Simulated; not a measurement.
Sr (SMILES [Sr]), singlet (all electrons, no relativity).

The program was given this input:
Input:
```yaml
crystal:
  periodic: [false, false, false]
  atoms:
    - {symbol: Sr, position_ang: [0.00000000, 0.00000000, 0.00000000]}
basis:
  gaussian:
    orbitals: STO-3G
hamiltonian:
  xc: pbe
```

**Question.** What does this run give for the number of basis functions, total energy?

**Answer.** 
```json
{
  "number_of_basis_functions": "22",
  "total_energy": "-3100.1067 Eh"
}
```
